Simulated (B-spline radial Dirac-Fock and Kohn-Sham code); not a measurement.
## Rn⁴⁺: input and output of one calculation

ΔSCF core binding energies without Breit or QED terms, calculated with a radial B-spline solver. Keys: rel is the Hamiltonian (dirac, or spin-free x2c and nr, where L3 and M5 stand for the whole 2p and 3d shells), method is hf or an exchange,correlation pair (spin-unpolarised, also for the hole states), nuc the nuclear model, radius_factor scales its radius, rmax is the box in bohr, h the logarithmic mesh step, order the B-spline order, points the quadrature points per cell, c_factor scales the speed of light, and damp, ndamp, maxit and tol steer the iteration. The run stops when the commutator error falls below 10·tol·max(1, Z/10), or the numerical noise floor, and the energy has settled to about 1e-8 Ha; the virial ratio is −V/T.

Input (task.json):

```json
{"items": [{"Z": 86, "q": 4, "cfg": [[1, 0, 2], [2, 0, 2], [2, 1, 6], [3, 0, 2], [3, 1, 6], [3, 2, 10], [4, 0, 2], [4, 1, 6], [4, 2, 10], [4, 3, 14], [5, 0, 2], [5, 1, 6], [5, 2, 10], [6, 0, 2], [6, 1, 2]], "A": 222, "rrms": 5.6915, "do": "settings", "holes": ["K", "L3", "M5"],
  "settings": [{"rel": "dirac", "method": "hf", "nuc": "fermi", "radius_factor": 1.0, "rmax": 45.0, "h": 0.3, "order": 8, "points": 10, "c_factor": 1.0, "maxit": 60, "damp": 0.5, "ndamp": 3, "tol": 1e-08}]}]}
```

Command: `python xray2_run.py task.json out`

Ground-state iterations:

```
iter   energy (Ha)        error
   1   -23594.86414327  2.59e+00
   2   -23598.01339942  1.62e-01
   3   -23598.20219322  5.44e-02
   4   -23598.22472627  2.04e-02
   5   -23598.22861870  4.34e-03
   6   -23598.22885642  7.97e-04
   7   -23598.22886092  3.17e-04
   8   -23598.22886204  4.59e-05
   9   -23598.22886207  2.22e-06
  10   -23598.22886207  1.93e-07
```

The ground state converged in 10 iterations, with total energy -23598.22886 Ha, virial ratio 1.84455 and highest orbital energy -48.03 eV. ΔSCF binding energies: K (1s) 99027.0 eV, L3 (2p3/2) 14710.4 eV, M5 (3d5/2) 2943.6 eV.
